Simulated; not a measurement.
Reaction (cleavage of the Si–Si bond): `B[SiH2][SiH](C)F` + H–F → `B[SiH2]F` + `C[SiH2]F`

Program: an electronic-structure code. Geometries: PBE0-D4/def2-TZVP. ΔE: electronic, gas phase. CCSD(T)/CBS adds triple-zeta CCSD(T) − MP2 to the extrapolated MP2 energy (def2 sets, frozen cores). This one scheme is used for every species. Functionals use def2-TZVPP. HSE06 is defined as in plane-wave codes. One conformer a species, not always the lowest.

`B[SiH2][SiH](C)F`:

Z-matrix (Å, degrees):
```
Si
Si 1 2.361
B 1 1.989 2 104.5
H 1 1.490 2 108.0 3 -123.2
H 1 1.492 2 105.2 3 120.8
F 2 1.611 1 108.6 3 50.0
C 2 1.860 1 112.6 3 170.2
H 2 1.489 1 109.9 3 -66.3
H 3 1.196 1 120.5 2 83.1
H 3 1.195 1 121.2 2 -91.7
H 7 1.093 2 110.0 1 61.8
H 7 1.092 2 111.1 1 -58.1
H 7 1.093 2 110.5 1 -178.7
```

H–F:

Z-matrix (Å, degrees):
```
F
H 1 0.920
```

`B[SiH2]F`:

Z-matrix (Å, degrees):
```
Si
F 1 1.607
B 1 2.000 2 113.6
H 1 1.490 2 107.3 3 -121.7
H 1 1.490 2 107.3 3 121.8
H 3 1.197 1 118.1 2 179.8
H 3 1.194 1 124.1 2 -0.2
```

`C[SiH2]F`:

Z-matrix (Å, degrees):
```
C
Si 1 1.853
H 1 1.094 2 110.1
H 1 1.092 2 111.0 3 -119.6
H 1 1.092 2 111.1 3 119.7
F 2 1.604 1 109.4 3 179.8
H 2 1.485 1 111.5 3 61.3
H 2 1.485 1 111.5 3 -61.7
```

Q: Is it downhill or uphill in electronic energy at CCSD(T)/CBS, and by how much? (An estimate is asked.)

A: the program gave: Downhill: ΔE = -1.26 eV.

Q: What do these levels give: HSE06-D4, revPBE, BHLYP, HF/def2-SVP, CCSD/def2-TZVPP, CCSD(T)/def2-TZVPP? (Best estimate.)

A: The calculation gave: HSE06-D4 -1.07, revPBE -1.08, BHLYP -1.51, HF/def2-SVP -1.54, CCSD/def2-TZVPP -1.33, CCSD(T)/def2-TZVPP -1.27 eV.

Largest T1 diagnostic among the species: 0.013.

From BLYP to BHLYP (50 % exact exchange), in def2-TZVPP and without D4, ΔE moves by −0.16 eV. Leaving LDA and LC-ωPBE aside and taking each functional with its dispersion term where it has one, the values, not all of them listed here, spread over 0.43 eV, from BHLYP-D4 to revPBE-D4. LDA lies +0.05 eV from PBE without D4. The D4 term adds +0.12 eV with B3LYP and +0.07 eV with PBE0; it sums over pairs of atoms, weighted by their polarisabilities, and B3LYP, whose exchange is more repulsive, gets the larger term.

B3LYP here is the variant with VWN-RPA as its local correlation; programs differ in this.

Wall-clock times of runs on species here (2 to 13 atoms): revPBE-D4/def2-TZVPP single point (4 runs), 0.15 to 2.2 s each on 2 to 4 threads; PBE-D4/def2-TZVPP single point (4 runs), 0.2 to 2.5 s each on 2 to 4 threads; BHLYP-D4/def2-TZVPP single point (4 runs), 0.2 to 3.2 s each on 2 to 4 threads; LC-wPBE/def2-TZVPP single point (2 runs), 1.1 to 2.9 s each on 2 to 4 threads; CCSD(T)/def2-TZVPP single point (4 runs), 0.25 s to 2.8 min each on 2 to 4 threads, plus one NVIDIA H100 GPU for one of the runs; PBE0-D4/def2-TZVP vibrational analysis (4 runs), 1.2 s to 2.6 min each on 2 to 4 threads. They ran on various AMD EPYC and Intel Xeon processors (where recorded). Some hosts and some GPUs were shared, and the program was a development build.
